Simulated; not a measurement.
Species: Xe VII. Configuration: [Kr] 4d10 5s2. All-electron calculation, Dirac Kohn-Sham, HCTH/407, spin-unpolarised, spherical densities, point nucleus. Program: a radial shooting solver on a logarithmic mesh with Libxc functionals.

Normalised radial functions P(r) = r R(r) (large component), r in bohr:

r	4p3/2	4d5/2	5s1/2
0.004274	0.0146	0.0002	0.0948
0.006479	0.0310	0.0006	0.1208
0.009822	0.0640	0.0019	0.1414
0.01489	0.1257	0.0059	0.1412
0.02257	0.2293	0.0177	0.0967
0.03421	0.3709	0.0501	-0.0112
0.05186	0.4893	0.1285	-0.1598
0.07862	0.4244	0.2862	-0.2345
0.1192	0.0030	0.5144	-0.0725
0.1807	-0.6018	0.6551	0.2628
0.2739	-0.6323	0.3861	0.2778
0.4151	0.3536	-0.3976	-0.2645
0.6293	1.2778	-1.1117	-0.4784
0.954	1.0103	-1.0491	0.2912
1.446	0.3105	-0.4794	0.9352
2.192	0.0316	-0.0945	0.6018
3.323	0.0007	-0.0057	0.1196
5.037	0.0000	-0.0001	0.0047

4p3/2: eigenvalue -214.63 eV, 2 radial nodes at r = 0.119, 0.368 bohr, <r> = 0.769 bohr, 90 % of the charge inside 1.12 bohr. 4d5/2: eigenvalue -135.09 eV, 1 radial node at r = 0.344 bohr, <r> = 0.862 bohr, 90 % of the charge inside 1.30 bohr. 5s1/2: eigenvalue -86.258 eV, 4 radial nodes at r = 0.0331, 0.131, 0.348, 0.843 bohr, <r> = 1.63 bohr, 90 % of the charge inside 2.32 bohr.

Timing: the calculation behind this took 0.16 s of wall time on one thread (processor not recorded).
